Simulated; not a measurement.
Program: an electronic-structure code. Geometries: PBE0-D4/def2-TZVP. ΔE: electronic, gas phase. CBS: MP2 limit from def2 TZ/QZ plus the TZ coupled-cluster correction, frozen cores. DFT in def2-TZVPP. For Ge outer-core shells are correlated without core-valence functions, which leaves a few kJ/mol of doubt a bond. Scalar relativity is left out up to krypton. One conformer a species, not always the lowest.

Reaction (substitution at a C–O bond): `C[O][Ge][O]C` + `N=CCO` → `COCC=N` + `C[O][Ge][OH]`

`C[O][Ge][O]C`:

Cartesian coordinates in Å:
```
C -0.999 -0.564 1.850
O 0.164 -1.286 1.504
Ge 1.201 -1.084 0.085
O 0.306 0.267 -0.688
C 0.732 0.830 -1.903
H -1.833 -1.263 1.963
H -0.839 -0.065 2.810
H -1.259 0.184 1.099
H 0.945 1.895 -1.765
H 1.639 0.353 -2.301
H -0.057 0.733 -2.654
```

`N=CCO`:

```xyz
9

N     0.244    0.101   -1.429
C    -0.477    0.347   -0.423
C    -0.030   -0.138    0.917
O     1.177   -0.823    0.851
H    -0.142    0.470   -2.293
H    -1.423    0.899   -0.458
H     0.046    0.732    1.588
H    -0.824   -0.777    1.333
H     1.429   -0.810   -0.087
```

`COCC=N`:

Cartesian coordinates in Å:
```
C 0.833 0.917 1.142
O 0.455 -0.437 1.154
C 0.121 -0.917 -0.119
C -1.168 -0.340 -0.640
N -1.423 0.024 -1.821
H 1.083 1.191 2.166
H 0.023 1.567 0.787
H 1.712 1.078 0.502
H 0.930 -0.734 -0.844
H 0.000 -2.001 -0.014
H -1.965 -0.255 0.107
H -0.601 -0.093 -2.420
```

`C[O][Ge][OH]`:

Z-matrix (Å, degrees):
```
C
O 1 1.412
H 1 1.094 2 109.1
H 1 1.092 2 112.3 3 121.0
H 1 1.094 2 109.1 3 -118.0
Ge 2 1.769 1 128.1 3 -120.1
O 6 1.800 2 97.8 1 0.0
H 7 0.961 6 112.9 2 -179.9
```

| species | ωB97X-V energy (Eh) |
| --- | --- |
| `C[O][Ge][O]C` | -2307.13150 |
| `N=CCO` | -209.18993 |
| `COCC=N` | -248.48595 |
| `C[O][Ge][OH]` | -2267.83381 |

Problem. Work out ΔE.

Solution. ΔE = (-248.48595) + (-2267.83381) − (-2307.13150) − (-209.18993) = 0.00167 Eh = +4.4 kJ/mol. CCSD(T)/CBS gives +3.3 kJ/mol.

Largest T1 diagnostic among the species: 0.015.

Wall-clock times of runs on species here (8 to 12 atoms): PBE0-D4/def2-TZVPP single point (4 runs), 2.3 to 3.2 s each on 2 to 4 threads; wB97X-V/def2-TZVPP single point (4 runs), 5.5 to 7.5 s each on 2 to 4 threads; CCSD(T)/def2-TZVPP single point (4 runs), 6 s to 2.8 min each on 2 to 4 threads, plus one NVIDIA H100 GPU for one of the runs; PBE0-D4/def2-TZVP vibrational analysis (2 runs), 1.7 to 2 min each on 2 to 4 threads. They ran on AMD EPYC 7R13 or Arm Neoverse V1 (where recorded). Some hosts and some GPUs were shared, so the times are rough. The program was a development build.
